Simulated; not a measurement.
All-electron atom: Og in [Rn] 5f14 6d10 7s2 7p6 (a chosen configuration; the ground configuration is not known). Method: Dirac Kohn-Sham, PBE, spin-unpolarised, spherical densities, finite nucleus; Fermi nuclear charge, rms radius 6.14 fm (estimated from 0.836 A^(1/3) + 0.57 fm); computed with a radial shooting solver on a logarithmic mesh with Libxc functionals.

Unscreened Slater integrals over Kohn-Sham orbitals (hartree). Large and small components are both included.

| integral | value |
|---|---|
| F0(7p3/2,7p3/2) | 0.30403 |
| F2(7p3/2,7p3/2) | 0.16339 |
| F0(7p3/2,7p1/2) | 0.34840 |
| G2(7p3/2,7p1/2) | 0.14300 |
| F0(7p3/2,7s1/2) | 0.36108 |
| G1(7p3/2,7s1/2) | 0.13976 |
| F0(7p3/2,6d5/2) | 0.37733 |
| F2(7p3/2,6d5/2) | 0.12039 |
| G1(7p3/2,6d5/2) | 0.041748 |
| G3(7p3/2,6d5/2) | 0.035984 |
| F0(7p1/2,7p1/2) | 0.43149 |
| F0(7p1/2,7s1/2) | 0.46047 |
| G1(7p1/2,7s1/2) | 0.31231 |
| F0(7p1/2,6d5/2) | 0.50289 |
| G3(7p1/2,6d5/2) | 0.11751 |
| F0(7s1/2,7s1/2) | 0.49777 |
| F0(7s1/2,6d5/2) | 0.55734 |
| G2(7s1/2,6d5/2) | 0.19384 |
| F0(6d5/2,6d5/2) | 0.67041 |
| F2(6d5/2,6d5/2) | 0.36173 |
| F4(6d5/2,6d5/2) | 0.24616 |

Run time: the calculation behind this took 0.19 s on one thread (processor not recorded).
